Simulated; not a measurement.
Values are calculated unless marked as measured or tabulated.
Bh I, configuration [Rn] 5f14 6d5 7s2. Code: a radial shooting solver on a logarithmic mesh with Libxc functionals. Model: non-relativistic Kohn-Sham, exchange-only LDA, spin-polarised, spherical densities, point nucleus; open shells are filled with parallel spins first (spin-orbit coupling, left out, can overturn this in heavy ions); relativity is left out, which matters for an element this heavy.

Radial electron density D(r) = 4 pi r^2 rho(r):

r (bohr),D(r) (e/bohr),spin D(r)
0.0005508,3.007,0.00000310
0.0006515,4.119,0.00000423
0.0007646,5.537,0.00000566
0.0009044,7.519,0.00000765
0.001061,10.01,0.0000101
0.001256,13.44,0.0000134
0.001473,17.67,0.0000173
0.001729,23.04,0.0000220
0.002045,30.13,0.0000277
0.0024,38.47,0.0000334
0.002839,49.02,0.0000388
0.003332,60.79,0.0000416
0.003941,74.75,0.0000386
0.004625,89.08,0.0000246
0.005428,103.6,-0.00000821
0.006421,117.9,-0.0000759
0.007535,129.1,-0.000188
0.008913,137.0,-0.000372
0.01046,139.8,-0.000616
0.01237,138.3,-0.000916
0.01452,134.3,-0.00113
0.01704,131.2,-0.000991
0.02016,133.3,0.000173
0.02365,143.5,0.00338
0.02798,162.8,0.0109
0.03284,184.2,0.0244
0.03884,201.0,0.0477
0.04558,204.2,0.0793
0.05349,195.2,0.116
0.06328,182.7,0.148
0.07426,180.9,0.154
0.08784,193.3,0.118
0.1031,205.7,0.0486
0.1219,199.4,-0.0179
0.1431,174.0,-0.0116
0.1679,151.6,0.0895
0.1986,151.5,0.226
0.2331,161.7,0.251
0.2758,150.2,0.119
0.3236,111.5,0.0000793
0.3828,72.34,0.113
0.4492,61.15,0.410
0.5272,66.57,0.564
0.6236,65.44,0.325
0.7318,51.48,-0.0272
0.8657,34.21,0.0474
1.016,23.43,0.795
1.202,17.39,1.97
1.41,13.20,2.88
1.655,9.206,3.17
1.958,5.707,2.81
2.297,3.475,2.11
2.718,2.120,1.33
3.189,1.381,0.731
3.773,0.8780,0.303
4.427,0.5377,0.0771
5.195,0.2974,-0.0167
6.146,0.1380,-0.0348
7.212,0.05600,-0.0235
8.532,0.01759,-0.0100
10.01,0.004626,-0.00320
11.84,0.0008603,-0.000681
13.9,0.0001279,-0.000111

D(r) has 5 maxima, at r = 0.0107, 0.0438, 0.107, 0.241, 0.567 bohr, and minima at 0.0177, 0.0702, 0.182, 0.446 bohr, inside which lie 1.89, 11.41, 31.64, 61.99 electrons.

The run behind this took 0.51 s of wall time on one thread (processor not recorded).
